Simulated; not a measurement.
Results of a calculation; reference values are marked as such.
Numerical settings for the astatine ion At3+, [Hg] 6p2. Code: a radial shooting solver on a logarithmic mesh with Libxc functionals. Model: scalar-relativistic Kohn-Sham, PBE, spin-polarised, spherical densities, point nucleus; open shells are filled with parallel spins first (spin-orbit coupling, left out, can overturn this in heavy ions). The defaults (mesh step 0.008 in ln r, mesh end at 40 bohr or more with all orbitals vanishing there, Anderson mixing 0.5 over 9 steps, residual threshold near 1e-9 with the energy settled to 1e-9 hartree or 1e-11 of itself, here a cap of 77 iterations) give E = -22865.871 hartree and 6p at -33.089 eV in 15 iterations. Run on one thread of a shared host, so times are rough (Arm Neoverse V1): 0.36 s of CPU time, 0.36 s wall, 15 iterations on 2546 mesh points. Changes against that run (0 stands for a change within the tolerance of the run):

setting                    iterations  converged  E (mhartree)  e(6p) (meV)  CPU (s)
mesh step in ln r 0.05             15        yes        +0.166        +0.01     0.08
mesh step in ln r 0.005            15        yes             0            0     0.56
mesh step in ln r 0.08              2         no      diverged            -     0.05
mesh end (bohr) 20                 15        yes             0            0     0.35
mesh end (bohr) 12                 15        yes             0            0     0.35
residual threshold 0.01            11        yes             0     +0.00319     0.29
residual threshold 0.1             11        yes             0     +0.00319     0.29
mixing 0.01                        24        yes             0            0     0.52
linear mixing, mixing 0.2          77         no             0            0      1.4
linear mixing, mixing 0.5          30        yes             0            0     0.58
mixing history 3                   17        yes             0            0     0.38
iteration cap 5                     5         no         +7.64        +56.5     0.15

No run marked as converged misses the energy by more than 1 mhartree. A mesh that ends early acts as a hard wall.
